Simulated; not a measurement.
**Nudged elastic band run: BrH$_{5}$Sn**

input.yaml

```yaml
crystal:
  periodic: [false, false, false]
  atoms:
    - { symbol: Sn, position_ang: [0.352061, 0.0, -0.197318] }
    - { symbol: H, position_ang: [0.158874, 0.0, 1.510033] }
    - { symbol: H, position_ang: [2.022806, 0.0, -0.567178] }
    - { symbol: H, position_ang: [-0.388731, 1.399477, -0.839643] }
    - { symbol: H, position_ang: [-0.388731, -1.399477, -0.839643] }
    - { symbol: Br, position_ang: [-3.442279, 0.0, 1.989032] }
    - { symbol: H, position_ang: [-2.065698, 0.0, 2.352816] }
basis:
  gaussian: { orbitals: def2-SVP }
hamiltonian:
  xc: pbe0
neb:
  order_check: false
  images: 5
  f_tol: 0.05
  max_iterations: 60
  final_atoms:
    - { symbol: Sn, position_ang: [-0.43203908, 8.9e-07, -0.8059851] }
    - { symbol: H, position_ang: [-0.05749729, -3.31e-06, 3.67466067] }
    - { symbol: H, position_ang: [0.8628318, 2.86e-06, 0.30603999] }
    - { symbol: H, position_ang: [-0.4781364, 1.4185909, -1.75492179] }
    - { symbol: H, position_ang: [-0.4781367, -1.4185921, -1.75491817] }
    - { symbol: Br, position_ang: [-2.53084084, 2.94e-06, 0.56218093] }
    - { symbol: H, position_ang: [-0.63787949, -2.18e-06, 3.18104246] }
  initial_path:
    images:
      - { positions_ang: [[0.352061, 0.0, -0.197318], [0.158874, 0.0, 1.510033], [2.022806, 0.0, -0.567178], [-0.388731, 1.399477, -0.839643], [-0.388731, -1.399477, -0.839643], [-3.442279, 0.0, 1.989032], [-2.065698, 0.0, 2.352816]] }
      - { positions_ang: [[0.23864656, 0.0, -0.12710044], [0.09271348, 0.0, 1.70758931], [1.90399642, 0.0, -0.55329113], [-0.52354662, 1.40625133, -0.75511333], [-0.52354662, -1.40625133, -0.75511333], [-3.21231095, 0.0, 1.6116467], [-1.72765026, 0.0, 2.27948123]] }
      - { positions_ang: [[0.12523212, 0.0, -0.05688288], [0.02655296, 0.0, 1.90514561], [1.78518684, 0.0, -0.53940427], [-0.65836224, 1.41302567, -0.67058367], [-0.65836224, -1.41302567, -0.67058367], [-2.98234291, 0.0, 1.23426139], [-1.38960253, 0.0, 2.20614647]] }
      - { positions_ang: [[0.01181767, 0.0, 0.01333469], [-0.03960755, 0.0, 2.10270192], [1.66637726, 0.0, -0.5255174], [-0.79317787, 1.4198, -0.586054], [-0.79317787, -1.4198, -0.586054], [-2.75237486, 0.0, 0.85687609], [-1.05155479, 0.0, 2.1328117]] }
      - { positions_ang: [[-0.13613458, 3.0e-07, -0.25977191], [-0.0455708, -1.1e-06, 2.62668817], [1.39852877, 9.5e-07, -0.24833161], [-0.68816404, 1.41939697, -0.97567659], [-0.68816414, -1.41939737, -0.97567539], [-2.67853019, 9.8e-07, 0.75864437], [-0.91366302, -7.3e-07, 2.48222195]] }
      - { positions_ang: [[-0.28408683, 6.0e-07, -0.5328785], [-0.05153405, -2.2e-06, 3.15067442], [1.13068029, 1.9e-06, 0.02885419], [-0.58315022, 1.41899393, -1.36529919], [-0.58315042, -1.41899473, -1.36529678], [-2.60468551, 1.96e-06, 0.66041265], [-0.77577125, -1.45e-06, 2.83163221]] }
      - { positions_ang: [[-0.43203908, 8.9e-07, -0.8059851], [-0.05749729, -3.31e-06, 3.67466067], [0.8628318, 2.86e-06, 0.30603999], [-0.4781364, 1.4185909, -1.75492179], [-0.4781367, -1.4185921, -1.75491817], [-2.53084084, 2.94e-06, 0.56218093], [-0.63787949, -2.18e-06, 3.18104246]] }
```

Command:

```bash
$ dft run input.yaml --threads 1 --pin off --max-ram 2048MiB --backend cpu --events-out ev --progress --plain --runs-dir out
```

Output, in part (warnings, iteration lines, the closing report on the highest movable image, with atoms numbered from 0):

```
NEB end point (image 0): max|allowed force component| = 1.661e-2 eV/Å (the criterion of neb.relax_end_points is 1.000e-2)
NEB end point (image 6): max|allowed force component| = 2.434e-3 eV/Å (the criterion of neb.relax_end_points is 1.000e-2)
NEB iter   1: max|band force component| = 4.984e0 eV/Å  barrier→ = 2.2255 eV  barrier← = 2.9507 eV  Δτ_max = 0.2000 Å  (177 SCF iters)
NEB iter   2: max|band force component| = 2.140e0 eV/Å  barrier→ = 1.5180 eV  barrier← = 2.2432 eV  Δτ_max = 0.2000 Å  (142 SCF iters)
NEB iter   3: max|band force component| = 2.263e0 eV/Å  barrier→ = 1.1177 eV  barrier← = 1.8429 eV  Δτ_max = 0.2000 Å  (135 SCF iters)
NEB iter   4: max|band force component| = 5.286e-1 eV/Å  barrier→ = 0.8473 eV  barrier← = 1.5725 eV  Δτ_max = 0.1983 Å  (131 SCF iters)
NEB iter   5: max|band force component| = 1.126e0 eV/Å  barrier→ = 0.8500 eV  barrier← = 1.5752 eV  CI = image 2  Δτ_max = 0.2000 Å  (126 SCF iters)
NEB iter   6: max|band force component| = 8.976e-1 eV/Å  barrier→ = 1.1525 eV  barrier← = 1.8777 eV  CI = image 2  Δτ_max = 0.2000 Å  (130 SCF iters)
NEB iter   7: max|band force component| = 3.664e0 eV/Å  barrier→ = 1.3518 eV  barrier← = 2.0770 eV  CI = image 2  Δτ_max = 0.1005 Å  (136 SCF iters)
NEB iter   8: max|band force component| = 6.132e-1 eV/Å  barrier→ = 1.1150 eV  barrier← = 1.8402 eV  CI = image 2  Δτ_max = 0.2000 Å  (133 SCF iters)
NEB iter   9: max|band force component| = 5.416e-1 eV/Å  barrier→ = 1.1825 eV  barrier← = 1.9077 eV  CI = image 2  Δτ_max = 0.0835 Å  (128 SCF iters)
NEB iter  10: max|band force component| = 1.481e-1 eV/Å  barrier→ = 1.1716 eV  barrier← = 1.8968 eV  CI = image 2  Δτ_max = 0.1983 Å  (121 SCF iters)
NEB iter  11: max|band force component| = 2.696e0 eV/Å  barrier→ = 1.1675 eV  barrier← = 1.8927 eV  CI = image 2  Δτ_max = 0.0980 Å  (122 SCF iters)
NEB iter  12: max|band force component| = 2.424e0 eV/Å  barrier→ = 1.1672 eV  barrier← = 1.8924 eV  CI = image 2  Δτ_max = 0.2000 Å  (114 SCF iters)
NEB iter  13: max|band force component| = 7.455e0 eV/Å  barrier→ = 1.1671 eV  barrier← = 1.8923 eV  CI = image 2  Δτ_max = 0.0987 Å  (102 SCF iters)
NEB iter  14: max|band force component| = 1.583e0 eV/Å  barrier→ = 1.1671 eV  barrier← = 1.8923 eV  CI = image 2  Δτ_max = 0.0954 Å  (99 SCF iters)
NEB iter  15: max|band force component| = 5.374e-1 eV/Å  barrier→ = 1.1671 eV  barrier← = 1.8923 eV  CI = image 2  Δτ_max = 0.0208 Å  (96 SCF iters)
NEB iter  16: max|band force component| = 1.470e-1 eV/Å  barrier→ = 1.1671 eV  barrier← = 1.8923 eV  CI = image 2  Δτ_max = 0.0163 Å  (91 SCF iters)
NEB iter  17: max|band force component| = 2.374e-2 eV/Å  barrier→ = 1.1671 eV  barrier← = 1.8923 eV  CI = image 2  Δτ_max = 0.0000 Å  (219 SCF iters)
Total energy: -75940.36695331 eV, -2790.7570113046 hartree
Atom 0 at    -0.173360     0.000000    -0.130657 Å, force     0.000077    -0.000000    -0.000031 eV/Å
Atom 1 at    -0.048224    -0.000001     1.858666 Å, force    -0.000006    -0.000000    -0.000001 eV/Å
Atom 2 at     1.553085     0.000000    -0.010130 Å, force    -0.000091     0.000000    -0.000005 eV/Å
Atom 3 at    -0.682134     1.485164    -0.777205 Å, force     0.000012    -0.000028     0.000019 eV/Å
Atom 4 at    -0.682134    -1.485164    -0.777204 Å, force     0.000012     0.000028     0.000019 eV/Å
Atom 5 at    -2.748744     0.000000     1.357278 Å, force    -0.000006     0.000000     0.000008 eV/Å
Atom 6 at    -0.970187     0.000000     1.887351 Å, force     0.000003     0.000000    -0.000009 eV/Å
Dipole moment:     0.760815    -0.000000    -0.391341 e Å
```

It converged. A vibrational analysis at the climbing image gives one clearly imaginary mode, 932i cm⁻¹: a first-order saddle point. The orbitals stay closed-shell, which can raise the energy where a bond breaks towards radicals; this wasn't checked here.

Final band (atoms are numbered from 1 in the order of the input):

| image | path coordinate (Å) | energy (eV) | Sn1–H2 (Å) | Br6–H7 (Å) | Sn1–Br6 (Å) |
| --- | --- | --- | --- | --- | --- |
| 0 | 0.00 | 0.00 | 1.72 | 1.42 | 4.38 |
| 1 | 0.98 | 0.11 | 1.73 | 1.45 | 3.64 |
| 2 | 1.96 | 1.17 | 1.99 | 1.86 | 2.97 |
| 3 | 2.75 | 0.22 | 2.47 | 2.27 | 2.63 |
| 4 | 3.54 | -0.48 | 3.04 | 2.56 | 2.52 |
| 5 | 4.33 | -0.70 | 3.75 | 2.93 | 2.51 |
| 6 | 5.12 | -0.73 | 4.50 | 3.23 | 2.51 |

Time of the run: 3 min on 1 thread of Intel(R) Xeon(R) 6975P-C (Granite Rapids), with other jobs on the host, peak memory 0.22 GiB.
